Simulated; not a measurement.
Species: the plutonium ion Pu54+. Configuration: [Kr] 4d4 (the NIST ground configuration). All-electron calculation, scalar-relativistic Kohn-Sham, PBE, spin-unpolarised, spherical densities, point nucleus. Program: a radial shooting solver on a logarithmic mesh with Libxc functionals.

Unscreened Slater integrals over Kohn-Sham orbitals (eV).

integral    value
F0(4d,4d)  81.771
F2(4d,4d)  41.525
F4(4d,4d)  28.336
F0(4d,4p)  81.329
F2(4d,4p)  41.450
G1(4d,4p)  51.286
G3(4d,4p)  32.963
F0(4d,4s)  83.370
G2(4d,4s)  41.442
F0(4d,3d)  104.39
F2(4d,3d)  31.682
F4(4d,3d)  16.079
G0(4d,3d)  9.9391
G2(4d,3d)  12.882
G4(4d,3d)  10.217
F0(4p,4p)  81.159
F2(4p,4p)  42.056
F0(4p,4s)  83.117
G1(4p,4s)  55.488
F0(4p,3d)  102.66
F2(4p,3d)  29.982
G1(4p,3d)  9.6437
G3(4p,3d)  9.8232
F0(4s,4s)  85.330
F0(4s,3d)  106.47
G2(4s,3d)  10.514
F0(3d,3d)  186.20
F2(3d,3d)  95.453
F4(3d,3d)  61.554

Derived for the open shells (J is the average intra-shell exchange parameter used in DFT+U). 4d: Racah B = F2/49 - 5 F4/441 = 0.5262 eV, C = 35 F4/441 = 2.249 eV, C/B = 4.27, F4/F2 = 0.682, J = (F2 + F4)/14 = 4.990 eV.

The calculation behind this needed 0.14 s of wall time on one thread (processor not recorded).
